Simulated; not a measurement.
Reactions of `OC(F)([SiH3])Cl`.

Gas-phase electronic energies from the program, PBE0-D4/def2-TZVP geometries. CCSD(T)/CBS is the MP2 limit (def2-TZVPP, def2-QZVPP) plus CCSD(T) − MP2 in def2-TZVPP, frozen cores. This one scheme is used for every species. DFT in def2-TZVPP. For Ga outer-core shells are correlated without core-valence functions, which leaves a few kJ/mol of doubt a bond. Scalar relativity is left out up to krypton. One conformer a species, not always the lowest.

```csv
reaction,PBE-D4 (kJ/mol),CCSD(T)/CBS(def2) (kJ/mol)
`OC(F)([SiH3])Cl` + CH₄ → `CC(O)([SiH3])Cl` + H–F,-8,-25
`OC(F)([SiH3])Cl` → `FC(Cl)O[SiH3]`,-88,-103
`OC(F)([SiH3])Cl` + HCl → `OC(F)(Cl)Cl` + SiH₄,48,57
`OC(F)([SiH3])Cl` + `[CH3][Ga]([CH3])[OH]` → `[CH3][Ga]([CH3])[O][SiH3]` + `OC(F)Cl`,-113,-128
`OC(F)([SiH3])Cl` + `O[SiH2]N[SiH2]Cl` → `[SiH3][SiH2]N[SiH2]Cl` + `OC(O)(F)Cl`,109,133
`OC(F)([SiH3])Cl` + `N[SiH](F)S` → `N[SiH]([SiH3])S` + `OC(F)(F)Cl`,161,190
`OC(F)([SiH3])Cl` + HCl → `FC([SiH3])(Cl)Cl` + H₂O,26,22
`OC(F)([SiH3])Cl` + `OB(S)O[SiH3]` → `[SiH3]OB(S)O[SiH3]` + `OC(F)Cl`,-95,-111
`OC(F)([SiH3])Cl` + `CF` → `OC(F)([SiH3])CF` + HCl,-18,-28
`OC(F)([SiH3])Cl` → `OC(F)Cl` + `[SiH2]`,217,212
```

Largest T1 diagnostic: 0.014, for `[SiH2]`.

Wall times of runs on species here: PBE0-D4/def2-TZVP vibrational analysis (21 runs), 0.8 s to 6.3 min each. They ran on 2 to 4 threads of various AMD EPYC, Arm Neoverse and Intel Xeon processors (where recorded), plus one NVIDIA H100 GPU for one of the runs. Some shared hosts and GPUs; development build.
